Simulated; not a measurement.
Correlation energies from several functionals, in hartree. Species: Pa26+ [Kr] 4d10 4f14 5s2 5p3; Pb3+ [Xe] 4f14 5d10 6s1; N3+ [He] 2s2. Calculated with a radial shooting solver on a logarithmic mesh with Libxc functionals: non-relativistic Kohn-Sham, LDA (Slater exchange, Perdew-Wang correlation), spin-polarised, spherical densities, point nucleus. Every spin shell is full or empty, so the densities are truly spherical. Functionals are evaluated on that one density, not self-consistently.

functional    Pa26+     Pb3+        N3+
PW92        -7.7046  -8.4089   -0.29172
PZ          -7.7174  -8.4157   -0.29130
Chachiyo    -7.6390  -8.3192   -0.28579
P86         -4.9118  -5.5525   -0.11413
PW91        -4.6646  -5.3105   -0.11305
TPSS        -4.2818  -4.9449   -0.10041
revTPSS     -4.3055  -4.9830   -0.10521
B95         -5.6254  -6.1607   -0.12466
Tao-Mo      -4.1966  -4.8406  -0.077045

Cost: 3 timed runs behind this took 0.07 to 0.27 s of wall time each, on one thread (processor not recorded).
